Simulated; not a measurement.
Reactions of ClFZn, SMILES `[F][Zn][Cl]`.

Gas-phase electronic energies from the program, PBE0-D4/def2-TZVP geometries. CBS: MP2 limit from def2 TZ/QZ plus the TZ coupled-cluster correction, frozen cores. This one scheme is used for every species. Scalar relativity is left out up to krypton. Each species was taken in one conformer, which may not be the lowest.

Q: Order these by ΔE at CCSD(T)/CBS, lowest first. (Estimate.)
A. `[F][Zn][Cl]` + `CCl` → `[F][Zn][CH2]Cl` + HCl
B. `[F][Zn][Cl]` + SiH₄ → `[SiH3][Zn][Cl]` + H–F
C. `[F][Zn][Cl]` + HCl → `[Cl][Zn][Cl]` + H–F
D. `[F][Zn][Cl]` + `OB(O)O` → `OB(O)[O][Zn][F]` + HCl
E. `[F][Zn][Cl]` + H₂S → `[SH][Zn][Cl]` + H–F

A: C (-66.9 kJ/mol), E (-32.5 kJ/mol), B (+26.0 kJ/mol), D (+94.9 kJ/mol), A (+142.2 kJ/mol).

Largest T1 diagnostic: 0.016, for `OB(O)[O][Zn][F]`.

Wall times of runs on species here: PBE0-D4/def2-TZVP vibrational analysis (11 runs), 1.2 s to 2.6 min each. They ran on 2 to 4 threads of Arm Neoverse V1 or Arm Neoverse V2 (where recorded). Some shared hosts; development build.
